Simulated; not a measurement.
Nd30+, configuration [Ar] 3d10 4s2 (the NIST ground configuration). All-electron calculation, scalar-relativistic Kohn-Sham, TASK exchange with Perdew-Wang LDA correlation, spin-polarised, spherical densities, finite nucleus; meta-GGA in the generalised Kohn-Sham scheme; Fermi nuclear charge, rms radius 4.9123 fm. Program: a radial shooting solver on a logarithmic mesh with Libxc functionals.

Local quantities along the radius. ELF = 1/(1 + alpha^2) is the electron localisation function; alpha = (tau - tau_W)/tau_unif compares the Pauli kinetic energy density with that of the uniform gas (summed over spins); -r V(r) is the screened charge that the Kohn-Sham potential of spin up presents (atomic units); s = |grad rho|/(2 (3 pi^2)^(1/3) rho^(4/3)) is the reduced gradient. tau is taken from the large components.

r (bohr)	ELF	alpha	-r V(r)	s
0.001198	0.999	0.02322	59.81	0.7528
0.001351	0.999	0.02350	59.76	0.7137
0.001523	0.999	0.02390	59.70	0.6795
0.001717	0.999	0.02445	59.64	0.6497
0.001952	0.999	0.02521	59.57	0.6225
0.0022	0.999	0.02612	59.49	0.6009
0.002481	0.999	0.02726	59.41	0.5828
0.002797	0.999	0.02867	59.31	0.5679
0.003154	0.999	0.03041	59.21	0.5562
0.003556	0.999	0.03257	59.09	0.5474
0.004009	0.999	0.03525	58.95	0.5414
0.004521	0.999	0.03858	58.80	0.5383
0.005097	0.998	0.04276	58.63	0.5380
0.005747	0.998	0.04805	58.43	0.5405
0.006479	0.997	0.05483	58.22	0.5459
0.007306	0.996	0.06363	57.97	0.5543
0.008303	0.994	0.07612	57.69	0.5668
0.009362	0.992	0.09195	57.38	0.5818
0.01056	0.987	0.1136	57.06	0.6003
0.0119	0.980	0.1436	56.70	0.6221
0.01342	0.967	0.1860	56.34	0.6468
0.01513	0.943	0.2469	55.96	0.6734
0.01706	0.899	0.3349	55.57	0.6997
0.01923	0.824	0.4615	55.11	0.7216
0.02169	0.710	0.6389	54.54	0.7322
0.02445	0.568	0.8715	53.85	0.7218
0.02757	0.436	1.137	53.12	0.6796
0.03108	0.348	1.369	52.39	0.6005
0.03505	0.317	1.468	51.66	0.4949
0.03983	0.347	1.371	50.83	0.3833
0.04491	0.430	1.150	49.98	0.3100
0.05063	0.546	0.9115	49.06	0.2804
0.05709	0.656	0.7245	48.07	0.2900
0.06437	0.729	0.6099	47.03	0.3271
0.07258	0.757	0.5670	45.95	0.3809
0.08183	0.737	0.5980	44.84	0.4415
0.09226	0.659	0.7188	43.69	0.4961
0.104	0.526	0.9491	42.44	0.5230
0.1173	0.389	1.254	41.14	0.4925
0.1322	0.321	1.454	39.92	0.3957
0.1491	0.352	1.355	38.76	0.2818
0.1681	0.473	1.055	37.63	0.2219
0.1911	0.633	0.7620	36.44	0.2387
0.2154	0.736	0.5990	35.37	0.3084
0.2429	0.780	0.5312	34.43	0.4118
0.2739	0.772	0.5442	33.66	0.5444
0.3088	0.701	0.6531	33.06	0.7073
0.3482	0.543	0.9177	32.44	0.8924
0.3925	0.330	1.424	31.67	1.057
0.4426	0.195	2.034	31.24	1.122
0.499	0.186	2.092	31.27	1.107
0.5626	0.315	1.473	31.50	1.200
0.6344	0.575	0.8589	31.13	1.548
0.7153	0.792	0.5118	30.26	2.228
0.8129	0.903	0.3272	29.87	3.536
0.9166	0.945	0.2407	29.77	5.814
1.033	0.961	0.2020	29.64	10.28
1.165	0.963	0.1955	29.76	19.79
1.314	0.954	0.2197	29.97	42.08
1.481	0.922	0.2914	30.02	100.3

On this mesh the ELF has minima near r = 0.035, 0.13, 0.50 bohr, which separate the shells, and maxima near 0.073 (0.76), 0.24 (0.78), 1.2 (0.96).

The calculation behind this took 0.16 s on one thread (processor not recorded).
